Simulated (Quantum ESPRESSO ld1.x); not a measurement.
Input (ld1.x (Quantum ESPRESSO 7.5)):

```
 &input
    atom='Am',
    iswitch=1,
    rel=1,
    lsd=1,
    dft='SLA-VWN',
    config='[Kr] 4d10 4f10',
    verbosity='high',
    prefix='ld1',
    max_out_wfc=37,
    file_charge='ld1.rho',
 /
```

Output (excerpt):

```
     Program LD1 v.7.5 starts

     --------------------------- All-electron run ----------------------------

     scalar relativistic calculation

     atomic number is 95.00
     dft =SLA-VWN   lsd =1 sic =0 latt =0  beta=0.20 tr2=1.0E-14
     Exchange-correlation= SLA-VWN
                           (   1   2   0   0   0   0   0)
     mesh =2145 r(mesh) =  99.29777 a.u. xmin = -8.00 dx = 0.00800
     1 Ry =  13.60569312 eV, c = 137.03599908

     n l     nl                  e(Ry)          e(Ha)          e(eV)
     1 0     1S 1( 1.00)   -9336.259105839   -4668.129552919-127026.2763108
     2 0     2S 1( 1.00)   -1853.098245834    -926.549122917 -25212.6860596
     2 1     2P 1( 3.00)   -1539.604044871    -769.802022436 -20947.3801654
     3 0     3S 1( 1.00)    -549.670893899    -274.835446950  -7478.6535010
     3 1     3P 1( 3.00)    -463.233010499    -231.616505250  -6302.6061853
     4 0     4S 1( 1.00)    -213.645627382    -106.822813691  -2906.7968432
     4 1     4P 1( 3.00)    -184.436883915     -92.218441958  -2509.3916431
     3 2     3D 1( 5.00)    -392.654706549    -196.327353275  -5342.3394406
     4 2     4D 1( 5.00)    -157.100472347     -78.550236173  -2137.4608162
     4 3     4F 1( 7.00)    -129.718176031     -64.859088016  -1764.9056956
     1 0     1S 2( 1.00)   -9336.260184286   -4668.130092143-127026.2909838
     2 0     2S 2( 1.00)   -1853.071328530    -926.535664265 -25212.3198310
     2 1     2P 2( 3.00)   -1539.579311811    -769.789655905 -20947.0436550
     3 0     3S 2( 1.00)    -549.240878134    -274.620439067  -7472.8028385
     3 1     3P 2( 3.00)    -462.776783032    -231.388391516  -6296.3988944
     4 0     4S 2( 1.00)    -213.041554704    -106.520777352  -2898.5780157
     4 1     4P 2( 3.00)    -183.876689843     -91.938344921  -2501.7698145
     3 2     3D 2( 5.00)    -392.290529468    -196.145264734  -5337.3845590
     4 2     4D 2( 5.00)    -156.549034346     -78.274517173  -2129.9581200
     4 3     4F 2( 3.00)    -129.084578382     -64.542289191  -1756.2851604

     final scf error:  8.0E-15 reached in  28 iterations

     Etot =  -59081.591876 Ry,  -29540.795938 Ha, -803846.008282 eV
     Total magnetization:    4.00 Bohr mag.

     Ekin =   70873.905836 Ry,   35436.952918 Ha,  964288.613235 eV
     Encl = -144650.659485 Ry,  -72325.329742 Ha,-1968072.482989 eV
     Eh   =   15549.766171 Ry,    7774.883085 Ha,  211565.346653 eV
     Exc  =    -854.604398 Ry,    -427.302199 Ha,  -11627.485181 eV
```

Run on one thread of a shared host, so times are rough (Intel(R) Xeon(R) Processor @ 2.60GHz): 0.9 s of CPU time, 0.94 s wall, 28 iterations on 2145 mesh points.
